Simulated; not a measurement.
CH5AlO2 (SMILES [CH3][Al]([OH])[OH]), singlet, geometry from GFN2-xTB (such geometries of metal compounds can be far from the true shape); WB97X/6-31G* in the program.

A correct input:

The input:
Input:
```yaml
crystal:
  periodic: [false, false, false]
  atoms:
    - {symbol: Al, position_ang: [0.07749548, 0.07275953, 0.00557869]}
    - {symbol: C, position_ang: [-1.42912426, -1.22415675, -0.13625489]}
    - {symbol: H, position_ang: [-1.10357429, -2.14553357, -0.61524509]}
    - {symbol: H, position_ang: [-2.25578416, -0.81633085, -0.71240214]}
    - {symbol: H, position_ang: [-1.80016565, -1.49817487, 0.84929070]}
    - {symbol: O, position_ang: [-0.03916589, 1.51144195, -0.78735585]}
    - {symbol: H, position_ang: [-0.09952938, 2.33824639, -1.24017123]}
    - {symbol: O, position_ang: [1.37525186, -0.37239246, 0.91660087]}
    - {symbol: H, position_ang: [2.13766999, -0.59153638, 1.42957391]}
basis:
  gaussian:
    orbitals: 6-31G*
hamiltonian:
  xc: {name: wB97X}
```

It converges to -434.01133 Eh.

Edit:
```diff
 crystal:
-  periodic: [false, false, false]
   atoms:
```

Q: What happens when this is run?

A: periodic was left out. The program stops before any SCF cycle: `Error: YAML parse error: error: line 2 column 3: crystal: missing field 'lattice' (a structure is typed as 'lattice' and 'atoms', a molecule's as 'atoms' in Å alone, or read from a run's directory, 'checkpoint')`.

Edit:
```diff
   xc: {name: wB97X}
+total_charge: 0.5
```

Q: Predict the outcome of the edited job.

A: The charge isn't a whole number. The program stops before any SCF cycle: `Error: invalid value for 'total_charge': a molecule in open space takes a whole number`.

Edit:
```diff
-    - {symbol: H, position_ang: [-2.25578416, -0.81633085, -0.71240214]}
+    - {symbol: H, position_ang: [-1.67712223, -1.10180898, -0.30909906]}
```

Q: What does the program do after this edit?

A: Two atoms were placed far too close. The run ends without an error, but with the wrong result: -431.07228 Eh against -434.01133 Eh for the correct input (2.94 Eh).

Edit:
```diff
   xc: {name: wB97X}
+accuracy: tight
```

Q: Predict the outcome of the edited job.

A: accuracy has a value that isn't offered. The program stops before any SCF cycle: `Error: YAML parse error: error: line 18 column 1: unknown variant 'tight', expected one of low, medium, high`.
